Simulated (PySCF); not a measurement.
**Eu(OCH3)2: one run**

Eu(OCH3)2 (singlet in the valence; each metal's 4f electrons, 7 of them, lie in its core potential, out of spins and levels). PySCF 2.14.0, RKS PBE0, Eu lcecp-0-SVP with ECP53, O def2-SVP, C def2-SVP, H def2-SVP; non-relativistic Hamiltonian with scalar-relativistic core potentials where named; density fitting; no spin-orbit coupling. The geometry is an unrelaxed template.

```python
mol = gto.M(atom='''
Eu     0.00000     0.00000     0.00000
O      2.02800     0.00000     0.90760
C      3.31500     0.00000     1.48350
H      4.06640     0.00000     0.69390
H      3.43670     0.89000     2.10100
H      3.43670    -0.89000     2.10100
O     -2.02800     0.00000     0.90760
C     -3.31500     0.00000     1.48350
H     -4.06640     0.00000     0.69390
H     -3.43670    -0.89000     2.10100
H     -3.43670     0.89000     2.10100''',
    basis={'Eu': 'lcecp-0-SVP', 'O': 'def2-SVP', 'C': 'def2-SVP', 'H': 'def2-SVP'},
    ecp={'Eu': 'lcecp-0-SVP'},
    charge=0, spin=0)
mf = dft.RKS(mol, xc='PBE0')
mf.grids.atom_grid = (50, 194)  # f atoms: unpruned, at least (60, 302)
mf = mf.density_fit()  # fitting sets: Eu AutoAux, O def2-universal-JKFIT, C def2-universal-JKFIT, H def2-universal-JKFIT
mf.conv_tol = 1e-08; mf.max_cycle = 55
mf.kernel(dm0)  # dm0: free metal ions and neutral atoms
```

Run from Python with OMP_NUM_THREADS=2; the lines above give its settings. Where DIIS fails, smearing, a level shift and second-order steps follow.
It took 3 s on 2 threads of AMD EPYC 9R45 96-Core Processor (Zen 5) (shared host), peak memory 0.73 GiB.

The 4f levels lie in the core potential and are missing.

**Question.** What are the Mulliken charges and spins?

**Answer.** 
| atom | charge (e) | spin (e) |
| --- | --- | --- |
| Eu1 | 0.963 | 0.000 |
| O2 | -0.663 | 0.000 |
| C3 | 0.171 | 0.000 |
| H4 | 0.000 | 0.000 |
| H5 | 0.005 | 0.000 |
| H6 | 0.005 | 0.000 |
| O7 | -0.663 | 0.000 |
| C8 | 0.171 | 0.000 |
| H9 | 0.000 | 0.000 |
| H10 | 0.005 | 0.000 |
| H11 | 0.005 | 0.000 |
The spin of the 4f electrons in the core isn't counted.

An lcecp potential fixes the number of 4f electrons, so in runs with it no electron can move into or out of that shell.
